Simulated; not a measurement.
Consider the atomization: `CC1(F)C=C1[SiH3]` → 4 C• + F• + 7 H• + Si•.

Calculated with an electronic-structure code (gas phase, PBE0-D4/def2-TZVP geometries, no zero-point term in ΔE). CBS: MP2 limit from def2 TZ/QZ plus the TZ coupled-cluster correction, frozen cores. This one scheme is used for every species, atoms too. Functionals use def2-TZVPP. B3LYP here is the variant with VWN-RPA as its local correlation; programs differ in this. Open shells (•) are unrestricted, without spin–orbit coupling. Spin–orbit coupling would lower the free atoms: a little for C, F, Si.

| level | ΔE (kJ/mol) | difference from CCSD(T)/CBS |
| --- | --- | --- |
| PBE0-D4 | 5108.8 | 47.5 |
| ωB97X-V | 5090.1 | 28.8 |
| ωB97M-V | 5085.5 | 24.2 |
| PBE0 | 5086.0 | 24.7 |
| B3LYP | 5023.9 | -37.4 |
| HF/def2-TZVPP | 3720.7 | -1340.6 |
| SCS-MP2/def2-TZVPP | 4996.2 | -65.1 |
| SCS-MP2/def2-QZVPP | 5079.0 | 17.7 |
| HF/CBS(def2) | 3727.8 | -1333.5 |
| MP2/CBS(def2) | 5159.6 | 98.3 |
| CCSD(T)/CBS | 5061.3 | 0 |

Largest T1 diagnostic among the species: 0.012.

In def2-TZVPP, CCSD(T) changes the Hartree–Fock value by +1214.7 kJ/mol (the triples alone add +79.8 kJ/mol) and MP2 changes it by +1313.0 kJ/mol; breaking electron pairs costs correlation energy, which Hartree–Fock lacks. The D4 term adds +42.9 kJ/mol with B3LYP and +22.8 kJ/mol with PBE0; it sums over pairs of atoms, weighted by their polarisabilities, and B3LYP, whose exchange is more repulsive, gets the larger term.

For atomizations the MP2-based limit and the directly extrapolated one differ by several kJ/mol either way, and by 10 to 25 for some Ge, Se and Sn compounds, so smaller differences from it don't rank the levels.

Wall-clock times of runs on species here (13 atoms): PBE0-D4/def2-TZVPP single point, 4.8 s; wB97X-V/def2-TZVPP single point, 9.5 s; wB97M-V/def2-TZVPP single point, 13 s; MP2/def2-QZVPP single point, 31 s; PBE0-D4/def2-TZVP relaxation, 48 s; CCSD(T)/def2-TZVPP single point, 7.9 min. They ran on 4 threads of Intel Xeon at 2.6 GHz. The hosts were shared with other jobs. The program was a development build.
